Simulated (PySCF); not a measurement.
## A computed series MOCl

Computed with PySCF 2.14.0, PBE0, def2-SVP on the ligands, density fitting, scalar-relativistic core potentials, no spin-orbit coupling, vacuum. Each member is relaxed from one template within its symmetry. Distances are means of the shortest metal–ligand contacts, charges and spins Mulliken's. lcecp potentials hold a fixed number of 4f electrons in the core, out of states, spins and gaps.

```csv
metal,basis on the metal,point group,M–O (Å),M–Cl (Å),charge on M (e),dipole (D),"strongest infrared band, degenerate modes summed (cm⁻¹)",unstable modes (below −25 cm⁻¹)
La,def2-SVP with ECP46,Cs,1.930,2.657,0.82,7.80,816,0
Nd,lcecp-1-SVP with ECP49,Cs,1.846,2.584,0.79,7.49,840,0
Eu,lcecp-1-SVP with ECP52,Cs,1.834,2.557,0.81,7.54,842,0
Dy,lcecp-1-SVP with ECP55,Cs,1.813,2.516,0.81,7.47,850,0
Lu,def2-SVP with ECP28,Cs,1.780,2.425,0.91,7.32,884,0
Ac,Stuttgart RSC 1997 with ECP60,Cs,1.951,2.727,0.78,8.03,777,0
```

Task: What does the calculation give for Tm, lcecp-1-SVP with ECP58?

Result: point group: Cs, M–O (Å): 1.795, M–Cl (Å): 2.479, charge on M (e): 0.81, dipole (D): 7.38, strongest infrared band, degenerate modes summed (cm⁻¹): 856, unstable modes (below −25 cm⁻¹): 0.
```xyz
3

Tm    0.2286    0.0000   -0.3701
O     1.7289    0.0000    0.6145
Cl   -1.9145    0.0000    0.8755
```

From Nd to Tm the M–O distance shrinks by 0.05 Å, the lanthanide contraction.

One start shape was tried for each, so a minimum needn't be the lowest isomer.

Run times: 21 timed runs behind this (inputs of 3 atoms) took 3.1 s to 1.9 min of wall time each (median 14 s), on 2 threads of various AMD EPYC, Arm Neoverse and Intel Xeon processors. The hosts were shared with other jobs, which can slow a run.
